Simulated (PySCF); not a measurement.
Vertical excitations of a molecule C4H8BN from TDA-PBE/def2-SVPD in PySCF, as energy in eV (oscillator strength): 3.75 (0.011), 5.13 (0.024), 5.32 (0.038), 5.65 (0.003), 5.93 (0.023), 6.44 (0.006), 6.47 (0.007), 6.68 (0.014), 6.77 (0.007), 6.88 (0.020). Lowest triplet (TDA): 2.85 eV. Geometry optimised at PBE0-D3(BJ)/def2-SVP. The values are those of a single conformer.

### Question
Pick the molecule that these values belong to.
(A) C#CB(C)NC
(B) CB1C=CCN1
(C) CB1C=N[C@H]1C
(D) CNB1C=CC1

### Answer
C, CB1C=N[C@H]1C
